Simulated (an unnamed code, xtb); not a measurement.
## Two structures of C2H2OSi−

Structure I is a doublet given by its coordinates and structure II is the doublet with the links of `C#C[SiH][O-]`. Both are isolated ions in the gas phase, relaxed with r2SCAN-D4/def2-SVPD.

I (Å):

| atom | x (Å) | y (Å) | z (Å) |
| --- | --- | --- | --- |
| C | 1.2599 | -0.4992 | -1.3855 |
| C | 0.5488 | 0.6555 | -0.9254 |
| O | 0.9285 | -1.2905 | -2.2879 |
| Si | 1.1436 | 1.7222 | 0.3977 |
| H | 2.2310 | -0.6830 | -0.8434 |
| H | -0.4005 | 0.8252 | -1.4637 |

Close contacts (Å): C1–C2 1.43, C1–O3 1.25, C2–Si4 1.80, C1–H5 1.13, C2–H6 1.10.

II (Å):

```xyz
6

C    -0.1535   -2.2634   -1.8595
C    -0.4794   -1.2013   -1.3245
O    -1.3813    0.4364    0.9909
Si   -1.2055    0.3586   -0.5899
H     0.1262   -3.1924   -2.3186
H    -0.3529    1.4369   -1.2541
```

Problem. Estimate which is lower in electronic energy at CCSD(T)/def2-SVPD, and by roughly how much.

Solution. The CCSD(T)/def2-SVPD calculation puts structure I lower, by 1.09 kcal/mol.

The same difference at several levels:

```csv
level,geometry,E(II) − E(I) (kcal/mol),departure from the last row (kcal/mol),"job, with rough time for the two"
GFN2-xTB,GFN2-xTB,−39.47,−40.56,optimisation
HF/STO-3G,GFN2-xTB,+36.31,+35.23,"single point, 0.5 s"
r2SCAN-D4/def2-SVPD//GFN2-xTB,GFN2-xTB,+8.05,+6.97,"single point, 3.3 s"
r2SCAN-D4/def2-SVPD,r2SCAN-D4/def2-SVPD,+3.46,+2.37,"optimisation, 70 s"
HF/def2-SVPD,r2SCAN-D4/def2-SVPD,+4.17,+3.08,part of the CCSD(T) run
MP2/def2-SVPD,r2SCAN-D4/def2-SVPD,−2.39,−3.47,part of the CCSD(T) run
CCSD(T)/def2-SVPD,r2SCAN-D4/def2-SVPD,+1.09,,"single point, 26 s"
```

GFN2-xTB, MP2/def2-SVPD put the two in the other order. The largest departure from CCSD(T)/def2-SVPD is that of GFN2-xTB, 40.56 kcal/mol.

With harmonic frequencies from r2SCAN-D4/def2-SVPD (ideal gas, rigid rotor, one conformer each, 298.15 K, 1 atm): on the last row, ΔE + ΔZPE = −2.39, ΔH = −1.94, ΔG = −2.71 kcal/mol. The zero-point term alone reverses the order. The free energy reverses the electronic order.

Open shells are spin-unrestricted, with notable spin contamination under HF/STO-3G, HF/def2-SVPD, MP2/def2-SVPD, CCSD(T)/def2-SVPD. The correlated steps freeze 8 core orbitals. Mirror images aren't counted in ΔG. Programs: unnamed code, xtb 6.7.1; the last row on 2 threads of Intel(R) Xeon(R) 6975P-C (Granite Rapids) on a shared host.
